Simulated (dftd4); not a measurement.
H2B, charge +1, singlet, at a GFN2-xTB geometry (a state made from the parent by changing its charge); D4 for blyp in dftd4.

Here is a job for dftd4.
```
$ dftd4 mol.xyz --func blyp --charge 1 --json dftd4.json --noedisp

# file mol.xyz
3

B      0.00000000     0.00000000     0.00000000
H     -0.00000000    -0.00000000    -1.17535462
H      0.00000000     0.00000000     1.17535462
```

Q: Predict the main parts of the log of this dftd4 run.

A: 
```
                    ____  _____ _____     ____  _  _
      -------------|  _ \|  ___|_   _|---|  _ \| || |------------
     |             | | | | |_    | | ___ | | | | || |_           |
     |             | |_| |  _|   | ||___|| |_| |__   _|          |
     |             |____/|_|     |_|     |____/   |_|            |
     |             ===================================           |
     |            E. Caldeweyher, S. Ehlert & S. Grimme          |
     |          Mulliken Center for Theoretical Chemistry        |
     |                    University of Bonn                     |
      -----------------------------------------------------------

Rational (Becke-Johnson) damping: blyp-D4-ATM
---------------------
  s6         1.0000
  s8         2.3408
  s9         1.0000
  a1         0.4449
  a2         4.0933
 alp        16.0000
--------------------

Dispersion energy:      -4.8431171089171E-04 Eh

[Info] JSON dump of results written to 'dftd4.json'
```
